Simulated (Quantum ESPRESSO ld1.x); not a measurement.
Task: All-electron atom: the fermium ion Fm39+ in [Kr] 4d10 4f14 5s1. Method: Dirac Kohn-Sham, PBEsol, spin-unpolarised, spherical densities, point nucleus; computed with ld1.x of Quantum ESPRESSO 7.5. Some entries of the table are withheld. Estimate them.

| orbital | occ. | eigenvalue (hartree) | r(max) (bohr) | <r^2> (bohr^2) |
|---|---|---|---|---|
| 1s1/2 | 2 | -5288.49 | 0.0069 | 0.0002040 |
| 2s1/2 | 2 | -1060.53 | 0.042 | 0.002962 |
| 2p1/2 | 2 | -1026.59 | 0.030 | 0.002001 |
| 2p3/2 | 4 | -811.244 | 0.040 | 0.003156 |
| 3s1/2 | 2 | -310.243 | 0.120 | 0.01921 |
| 3p1/2 | 2 | -294.964 | (1) | 0.01710 |
| 3p3/2 | 4 | -244.024 | (2) | 0.02307 |
| 3d3/2 | 4 | (3) | 0.100 | 0.01709 |
| 3d5/2 | 6 | (4) | 0.105 | 0.01865 |
| 4s1/2 | 2 | -116.448 | 0.266 | 0.08595 |
| 4p1/2 | 2 | -109.405 | 0.262 | 0.08458 |
| 4p3/2 | 4 | -95.1575 | 0.297 | 0.1083 |
| 4d3/2 | 4 | -84.3126 | 0.283 | 0.1039 |
| 4d5/2 | 6 | -81.7307 | 0.292 | 0.1108 |
| 4f5/2 | 6 | (5) | (6) | 0.09628 |
| 4f7/2 | 8 | (7) | (8) | 0.09919 |
| 5s1/2 | 1 | -58.3300 | (9) | 0.2986 |

Result: 
(1) 3p1/2 r(max) (bohr): 0.111
(2) 3p3/2 r(max) (bohr): 0.130
(3) 3d3/2 eigenvalue (hartree): -220.963
(4) 3d5/2 eigenvalue (hartree): -211.161
(5) 4f5/2 eigenvalue (hartree): -67.5389
(6) 4f5/2 r(max) (bohr): 0.241
(7) 4f7/2 eigenvalue (hartree): -66.7950
(8) 4f7/2 r(max) (bohr): 0.245
(9) 5s1/2 r(max) (bohr): 0.516

Cost: the calculation behind this took 0.72 s of wall time on one thread (processor not recorded).
